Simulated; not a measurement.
`N[CH2][Zn][F]` + `[AlH2][SH]` → `NC[S][AlH2]` + `[F][ZnH]`  (substitution at a C–Zn bond)

Isolated molecules relaxed with PBE0-D4/def2-TZVP; ΔE leaves out vibrations. CCSD(T)/CBS is the MP2 limit (def2-TZVPP, def2-QZVPP) plus CCSD(T) − MP2 in def2-TZVPP, frozen cores. This one scheme is used for every species. DFT in def2-TZVPP. B3LYP here is the variant with VWN-RPA as its local correlation; programs differ in this. Scalar relativity is left out up to krypton. Each species was taken in one conformer, which may not be the lowest.

```tsv
level	ΔE (kcal/mol)	difference from CCSD(T)/CBS
PBE-D4	4.2	-1.1
r2SCAN-D4	4.5	-0.8
PBE0-D4	4.1	-1.2
B3LYP-D4	4.4	-0.9
ωB97X-V	4.4	-0.9
ωB97M-V	4.5	-0.8
B2PLYP	5.6	0.3
PBE	5.2	-0.1
r2SCAN	4.8	-0.5
PBE0	5.0	-0.3
B3LYP	5.9	0.6
HF/def2-TZVPP	4.0	-1.3
MP2/def2-TZVPP	5.7	0.4
SCS-MP2/def2-TZVPP	5.4	0.1
CCSD/def2-TZVPP	5.5	0.2
CCSD(T)/def2-TZVPP	5.2	-0.1
HF/def2-QZVPP	4.1	-1.2
MP2/def2-QZVPP	5.8	0.5
SCS-MP2/def2-QZVPP	5.5	0.2
HF/CBS(def2)	4.1	-1.2
MP2/CBS(def2)	5.9	0.6
CCSD/CBS(def2)	5.7	0.4
CCSD(T)/CBS	5.3	0
```

Largest T1 diagnostic among the species: 0.018.

The D4 term adds −1.6 kcal/mol with B3LYP and −0.9 kcal/mol with PBE0; it sums over pairs of atoms, weighted by their polarisabilities, and B3LYP, whose exchange is more repulsive, gets the larger term. In def2-TZVPP, CCSD(T) changes the Hartree–Fock value by +1.2 kcal/mol (the triples alone add −0.4 kcal/mol) and MP2 by +1.7 kcal/mol.

Wall-clock times of runs on species here (3 to 10 atoms): PBE-D4/def2-TZVPP single point (4 runs), 0.86 to 4 s each on 2 to 4 threads; CCSD(T)/def2-TZVPP single point (2 runs), 5.5 s to 3.7 min each on 2 threads. They ran on various AMD EPYC, Arm Neoverse and Intel Xeon processors (where recorded). Some hosts were shared, so the times are rough. The program was a development build.
